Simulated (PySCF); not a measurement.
C3H9O (SMILES CC[OH+]C), charge +1, singlet, at a GFN2-xTB geometry.

The PySCF input:
```python
from pyscf import gto, scf, cc

mol = gto.M(
    atom='''
O     0.05586026   -0.68329506    0.10783272
C    -0.01267142    0.78735284    0.04115579
C     1.38355249   -1.24026318   -0.03569941
C    -1.46605047    1.19333821   -0.02607106
H     0.46194579    1.14755225    0.95586541
H     0.54921487    1.13949274   -0.82841198
H     1.30407869   -2.32340103    0.04514691
H     1.83952611   -0.96559385   -0.98766160
H     1.99255470   -0.86591714    0.78630868
H    -1.93476522    0.85317512   -0.94730704
H    -2.01811662    0.80424113    0.82553218
H    -1.53452893    2.27727882   -0.00067742
H    -0.53577495   -1.04303488   -0.58776898
''',
    basis='sto-3g',
    charge=1,
    verbose=5,
)

mf = scf.RHF(mol)
mf.kernel()

mycc = cc.CCSD(mf)
mycc.kernel()
print('E(CCSD) = %.10f' % mycc.e_tot)
mf.analyze()
```

### Question
Predict the MP2 correlation energy from CCSD/STO-3G (PySCF).

### Answer
-0.2024 Eh

### Question
Predict the T1 diagnostic from CCSD/STO-3G.

### Answer
0.005

### Question
Estimate the SCF-reference HOMO-LUMO gap that CCSD/STO-3G returns for this input.

### Answer
22.96 eV

### Question
Estimate the coupled-cluster correlation energy (without the perturbative part) that CCSD/STO-3G returns for this input.

### Answer
-0.2652 Eh

### Question
Estimate the number of basis functions that CCSD/STO-3G returns for this input.

### Answer
29
